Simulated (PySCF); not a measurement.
# Gas-phase XPS of (H2Al-mu-CCH)2, computed

Species: (H2Al-mu-CCH)2, C4H6Al2.
Geometry (PBE0-D3(BJ)/def2-SVP, Å), atoms numbered from 1 in this order:
```
atom  x, y, z in Å
Al1    0.290    1.338   -0.413
H2    -0.907    2.374   -0.343
H3     1.766    1.642   -0.902
C4     0.409    0.381    1.432
C5     0.719    0.607    2.597
Al6   -0.254   -1.319    0.409
H7    -1.726   -1.639    0.898
H8     0.959   -2.336    0.329
C9    -0.386   -0.349   -1.434
C10   -0.724   -0.658   -2.572
H11    0.989    0.806    3.622
H12   -1.019   -0.930   -3.573
```

The calculation used delta-SCF UKS SCAN, pcX-2 on the ionised atom, pcseg-1 elsewhere, spin-free X2C (PySCF). These are vertical core ionisation energies against the vacuum level, from separate self-consistent calculations with and without the core hole.

What binding energy does each computed site have?

```json
{"atom(s)": "Al1/Al6", "bonded to": "2 C and 2 H", "level": "Al 1s", "binding energy (eV)": "1566.57", "above the level's lowest (eV)": "0.00", "count": "2"}
{"atom(s)": "C5/C10", "bonded to": "C and H", "level": "C 1s", "binding energy (eV)": "291.10", "above the level's lowest (eV)": "+0.47", "count": "2"}
{"atom(s)": "C4/C9", "bonded to": "C and 2 Al", "level": "C 1s", "binding energy (eV)": "290.63", "above the level's lowest (eV)": "0.00", "count": "2"}
```

The listed C 1s values span 0.47 eV, from C4/C9 (bonded to C and 2 Al) to C5/C10 (bonded to C and H).

Give the binding energy of C 1s of C5/C10 in hartree and in kJ/mol.

291.10 eV = 10.6977 Eh = 28087 kJ/mol.

What is the longest wavelength that can ionise C 1s of C5/C10 vertically?

λ = hc/E = 12398.42 eV Å / 291.10 eV = 42.592 Å.

Topologically equivalent atoms share the value of their first member; where this conformer doesn't relate them by symmetry, their own values could differ. Spin contamination (⟨S²⟩ against 0.75 for a pure doublet) is marked for C 1s of C4/C9 (0.87) and C 1s of C5/C10 (0.88), which makes these values less certain. One conformer (not necessarily the lowest) at the PBE0-D3(BJ)/def2-SVP geometry, without solvent, vibrations or thermal averaging.

Timing: the PySCF run behind this (12 atoms in its input) took 31 s on one thread of Arm Neoverse V2, with a peak memory of 0.51 GiB. The host was shared with other jobs, which can slow a run.
